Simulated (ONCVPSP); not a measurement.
Transferability test, ONCV potential for Cd

ONCVPSP 4.0.1 input, shortened (lines: element, Z, core and valence counts, functional; n l f; lmax; l rc ep ncon nbas qcut; lloc lpopt rc5 dvloc0; l nproj debl; icmod fcfact rcfact), LDA (Perdew-Zunger), scalar-relativistic:

```
  Cd 48.00    7    4        3      upf
    1    0    2.00
    2    0    2.00
    2    1    6.00
    3    0    2.00
    3    1    6.00
    3    2   10.00
    4    0    2.00
    4    1    6.00
    4    2   10.00
    5    0    1.75
    5    1    0.25
    2
    0    1.70    0.00    3    7    4.00
    1    1.60    0.00    4    8    9.30
    2    1.35    0.00    3    8   11.00
    4    5    1.00    0.00
    0    1    3.50
    1    2    1.60
    2    1    3.40
    1    0.15    0.00
```

Energies are relative to the spin-unpolarised reference configuration 4p6 4d10 5s1.75 5p0.25; without spin polarisation the order of configurations can differ from experiment. Not all tests gave a result: 1 of 4 tests not solved or not reliable.

```json
{"valence configuration": "4p6 4d10 5s2 5p0", "charge": "0", "ΔE all-electron (eV)": "-1.166", "error AE − PS (meV)": "+0.2"}
{"valence configuration": "4p6 4d10 5s1 5p0", "charge": "+1", "ΔE all-electron (eV)": "8.462", "error AE − PS (meV)": "-3.2"}
{"valence configuration": "4p6 4d10 5s0 5p1", "charge": "+1", "ΔE all-electron (eV)": "14.370", "error AE − PS (meV)": "-22"}
```

Levels in the configuration 4p6 4d10 5s1 5p0:

```json
{"level": "4p", "all-electron (eV)": "-75.913", "pseudo (eV)": "-75.857"}
{"level": "4d", "all-electron (eV)": "-20.744", "pseudo (eV)": "-20.716"}
{"level": "5s", "all-electron (eV)": "-13.458", "pseudo (eV)": "-13.464"}
```

Note: ghosts flagged at negative energy: s at -277.8 eV; no localised positive-energy state flagged. A true bound ghost makes a file unfit for plane-wave use.

Timing: the ONCVPSP run behind this took 5.1 s on one thread (processor not recorded).
